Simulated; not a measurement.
Molecular dynamics of SiH$_{4}$C$_{16}$F$_{2}$

input.yaml

```yaml
crystal:
  lattice:
    - [5.048742, 0.0, 0.0]
    - [2.524371, 4.372339, 0.0]
    - [0.0, 0.0, 17.676426]
  atoms:
    - { symbol: H, position: [0.1666667, 0.1666667, 0.0565725] }
    - { symbol: H, position: [0.6666667, 0.1666667, 0.0565725] }
    - { symbol: H, position: [0.1666667, 0.6666667, 0.0565725] }
    - { symbol: H, position: [0.6666667, 0.6666667, 0.0565725] }
    - { symbol: C, position: [0.1666667, 0.1666667, 0.1188023] }
    - { symbol: C, position: [0.6666667, 0.1666667, 0.1188023] }
    - { symbol: C, position: [0.1666667, 0.6666667, 0.1188023] }
    - { symbol: C, position: [0.6666667, 0.6666667, 0.1188023] }
    - { symbol: C, position: [-0.1666667, 0.3333333, 0.1479533] }
    - { symbol: C, position: [0.3333333, 0.3333333, 0.1479533] }
    - { symbol: C, position: [-0.1666667, 0.8333333, 0.1479533] }
    - { symbol: C, position: [0.3333333, 0.8333333, 0.1479533] }
    - { symbol: C, position: [-0.1666667, 0.3333333, 0.2354062] }
    - { symbol: C, position: [0.3333333, 0.3333333, 0.2354062] }
    - { symbol: C, position: [-0.1666667, 0.8333333, 0.2354062] }
    - { symbol: C, position: [0.3333333, 0.8333333, 0.2354062] }
    - { symbol: C, position: [0.0, 0.0, 0.2645572] }
    - { symbol: C, position: [0.5, 0.0, 0.2645572] }
    - { symbol: C, position: [0.0, 0.5, 0.2645572] }
    - { symbol: C, position: [0.5, 0.5, 0.2645572] }
    - { symbol: Si, position: [0.1437462, 0.7094317, 0.4729281] }
    - { symbol: F, position: [-0.1471735, 0.8546185, 0.5268983] }
    - { symbol: F, position: [0.4346658, 0.5642449, 0.5268983] }
basis:
  ecutwfc: 420.0
kpoints:
  mp_grid: { grid: [2, 2, 1] }
hamiltonian:
  xc: pbesol
  pseudopotentials: { kind: paw, paw: { folder: soft_1 } }
scf:
  occupations: { method: fermi_dirac, width: 0.02 }
  lower_state_search: "off"
  max_iter: 50
md:
  timestep: 0.5
  n_steps: 200
  ensemble: nve
  initial_velocities: zero
  seed: 367950
  initial_site_velocities:
    - { site: 20, velocity: [0.0, 0.0, -0.020929] }
    - { site: 21, velocity: [0.0, 0.0, -0.020929] }
    - { site: 22, velocity: [0.0, 0.0, -0.020929] }
  constraints: [{ sites: [0, 1, 2, 3, 4, 5, 6, 7, 8, 9, 10, 11] }]
```

Run as:

```bash
$ dft run input.yaml --threads 1 --pin off --max-ram 3072MiB --backend cpu --events-out ev --progress --plain --runs-dir out
```

It starts from an unrelaxed structure (largest force component 4.84 eV/Å).

Output, in part (step lines):

```
md step     0: t =     0.00 fs  T =  1054.9 K  F+E_penalty+E_count = -6222.14966351 eV  E_kin = 1.499987 eV  conserved = -6220.64967625 eV  (26 SCF iters)
md step     1: t =     0.50 fs  T =  1068.4 K  F+E_penalty+E_count = -6222.16883026 eV  E_kin = 1.519119 eV  conserved = -6220.64971148 eV  (14 SCF iters)
md step     2: t =     1.00 fs  T =  1102.9 K  F+E_penalty+E_count = -6222.21802057 eV  E_kin = 1.568221 eV  conserved = -6220.64979976 eV  (17 SCF iters)
md step     3: t =     1.50 fs  T =  1157.6 K  F+E_penalty+E_count = -6222.29582207 eV  E_kin = 1.645882 eV  conserved = -6220.64993973 eV  (17 SCF iters)
md step     4: t =     2.00 fs  T =  1230.7 K  F+E_penalty+E_count = -6222.40000771 eV  E_kin = 1.749879 eV  conserved = -6220.65012828 eV  (18 SCF iters)
md step     5: t =     2.50 fs  T =  1320.3 K  F+E_penalty+E_count = -6222.52758079 eV  E_kin = 1.877219 eV  conserved = -6220.65036150 eV  (7 SCF iters)
md step     6: t =     3.00 fs  T =  1423.6 K  F+E_penalty+E_count = -6222.67482915 eV  E_kin = 2.024193 eV  conserved = -6220.65063581 eV  (6 SCF iters)
md step     7: t =     3.50 fs  T =  1537.7 K  F+E_penalty+E_count = -6222.83739315 eV  E_kin = 2.186448 eV  conserved = -6220.65094506 eV  (5 SCF iters)
[... lines left out ...]
md step   200: t =   100.00 fs  T =  1677.8 K  F+E_penalty+E_count = -6223.03524160 eV  E_kin = 2.385587 eV  conserved = -6220.64965469 eV  (7 SCF iters)
```

The steps, from the saved trajectory:

```tsv
time (fs)	T (K)	potential energy less start (eV)	conserved less start (meV/atom)
0.0	1055	0.000	0.00
3.0	1424	-0.525	-0.04
6.0	2144	-1.551	-0.12
9.0	2537	-2.111	-0.15
12.0	2339	-1.829	-0.11
15.0	1798	-1.057	-0.07
18.0	1312	-0.366	-0.03
21.0	1183	-0.183	-0.02
24.0	1495	-0.627	-0.04
27.0	2091	-1.475	-0.08
30.0	2638	-2.253	-0.12
33.0	2775	-2.448	-0.14
36.0	2379	-1.886	-0.11
39.0	1793	-1.049	-0.03
42.0	1668	-0.871	0.00
45.0	2262	-1.718	-0.06
48.0	3071	-2.870	-0.14
51.0	3430	-3.380	-0.14
54.0	3225	-3.088	-0.10
57.0	2808	-2.494	-0.05
60.0	2597	-2.193	-0.02
63.0	2856	-2.561	-0.02
66.0	3610	-3.635	-0.06
69.0	4542	-4.961	-0.15
72.0	4945	-5.536	-0.22
75.0	4331	-4.661	-0.12
78.0	3387	-3.316	-0.05
81.0	2930	-2.666	0.00
84.0	3344	-3.257	-0.08
87.0	4056	-4.272	-0.21
90.0	4116	-4.358	-0.21
93.0	3338	-3.249	-0.14
96.0	2265	-1.723	-0.06
99.0	1659	-0.858	0.01
```

All steps were run. The conserved energy stayed within 0.23 meV per atom of its start (net change 0.00091 meV per atom), so the integration is sound. A run of 0.1 ps of so small a system gives no equilibrium averages. Limits of this set-up: coarse k mesh, thin slab, slab without dipole correction, PAW files made for another functional.

Mean squared displacements from the first frame to the last: H 0.00 Å², C 0.03 Å², Si 6.82 Å², F 6.98 Å².

Last frame:

```xyz
23
Lattice="5.0487 0.0000 0.0000 2.5244 4.3723 0.0000 0.0000 0.0000 17.6764" Properties=species:S:1:pos:R:3
H 1.262 0.729 1.000
H 3.787 0.729 1.000
H 2.524 2.915 1.000
H 5.049 2.915 1.000
C 1.262 0.729 2.100
C 3.787 0.729 2.100
C 2.524 2.915 2.100
C 5.049 2.915 2.100
C 0.000 1.457 2.615
C 2.524 1.457 2.615
C 1.262 3.644 2.615
C 3.787 3.644 2.615
C 0.009 1.509 4.493
C 2.547 1.413 4.152
C 1.284 3.662 4.165
C 3.873 3.674 4.204
C -0.023 0.026 4.401
C 2.524 0.012 4.379
C 1.243 2.185 4.449
C 3.758 2.201 4.333
Si 2.400 3.008 5.753
F 1.251 3.801 6.569
F 3.585 2.599 6.788
```

The run took 11 min on 1 thread of Arm Neoverse V2, with other jobs on the host, peak memory 0.65 GiB.
